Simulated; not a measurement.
Question: All-electron atom: Bh+ in [Rn] 5f14 6d2.75 7s2 7p1.25 (fractional occupations, a model configuration). Calculated with a radial shooting solver on a logarithmic mesh with Libxc functionals: scalar-relativistic Kohn-Sham, LDA (Slater exchange, Perdew-Wang correlation), spin-unpolarised, spherical densities, point nucleus. Some entries of the table are withheld. Estimate them.

orbital,occ.,eigenvalue (eV),<1/r> (bohr^-1)
1s,2,-170683.8,169.6
2s,2,(1),39.92
2p,6,(2),29.46
3s,2,-8993.743,14.34
3p,6,-6906.790,11.50
3d,10,-5541.773,10.43
4s,2,-2505.383,6.271
4p,6,-1830.176,5.188
4d,10,-1310.457,4.659
4f,14,-809.0232,4.312
5s,2,-626.2897,2.948
5p,6,-404.6105,2.436
5d,10,(3),2.065
6s,2,(4),1.291
6p,6,-57.9511,0.9898
5f,14,-50.6773,1.577
7s,2,-17.7364,0.4911
6d,2.75,-16.6607,0.6543
7p,1.25,-8.7179,0.3432

Answer: 
(1) 2s eigenvalue (eV): -33995.59
(2) 2p eigenvalue (eV): -26215.29
(3) 5d eigenvalue (eV): -219.8468
(4) 6s eigenvalue (eV): -113.0685

Time and hardware: the calculation behind this took 0.24 s of wall time on one thread (processor not recorded).
